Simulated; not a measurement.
Reactions of BFH₃InO (`FB[O][InH2]`).

Isolated molecules relaxed with PBE0-D4/def2-TZVP; ΔE leaves out vibrations. CCSD(T)/CBS is the MP2 limit (def2-TZVPP, def2-QZVPP) plus CCSD(T) − MP2 in def2-TZVPP, frozen cores. This one scheme is used for every species. Functionals use def2-TZVPP. def2 core potentials past Kr. For I, In, Se, Sn outer-core shells are correlated without core-valence functions, which leaves a few kJ/mol of doubt a bond. Scalar relativity is left out up to krypton. Each species was taken in one conformer, which may not be the lowest. Close contacts that the SMILES don't draw, and that count in the energies: F···Al 2.04 Å in `[OH][AlH][S]BF`.

```tsv
reaction	r2SCAN-D4 (kcal/mol)	MP2/CBS(def2) (kcal/mol)	B2PLYP (kcal/mol)
`FB[O][InH2]` + HI → `[InH2][I]` + `OBF`	-22.6	-24.3	-22.9
`FB[O][InH2]` + ethylmethylamine → `CC[N](C)[InH2]` + `OBF`	11.0	8.5	11.1
`FB[O][InH2]` + CH₃NH₂ → `C[NH][InH2]` + `OBF`	10.5	9.6	9.8
`FB[O][InH2]` + `C[SeH]` → `C[Se]BF` + `[OH][InH2]`	23.1	22.4	23.9
`FB[O][InH2]` + silanol → `[SiH3][O][InH2]` + `OBF`	0.5	0.2	-0.3
`FB[O][InH2]` + ethanol → `CCOBF` + `[OH][InH2]`	4.4	4.5	3.7
`FB[O][InH2]` + `N[CH2][SnH3]` → `FBN[CH2][SnH3]` + `[OH][InH2]`	6.9	7.1	6.9
`FB[O][InH2]` + `[OH][AlH][SH]` → `[OH][AlH][S]BF` + `[OH][InH2]`	19.2	18.3	21.1
`FB[O][InH2]` + `OCS` → `FBOCS` + `[OH][InH2]`	4.0	4.5	3.5
`FB[O][InH2]` + `[SiH3]N[SiH3]` → `FBN([SiH3])[SiH3]` + `[OH][InH2]`	12.0	11.5	12.3
```

Problem. Give the CCSD(T)/CBS values in the same order. (Best estimate.)

Solution. The calculation gave: -22.6, 9.6, 10.2, 23.4, 0.3, 4.8, 7.5, 19.6, 4.7, 11.8 kcal/mol.

Largest T1 diagnostic: 0.017, for `[OH][InH2]`.

Wall-clock times of runs on species here (2 to 15 atoms): PBE0-D4/def2-TZVPP single point (23 runs), 0.35 to 6.5 s each; PBE0-D4/def2-TZVP vibrational analysis (23 runs), 3.6 s to 5.4 min each. They ran on 2 to 8 threads of various AMD EPYC, Arm Neoverse and Intel Xeon processors (where recorded). Some hosts were shared, so the times are rough. The program was a development build.
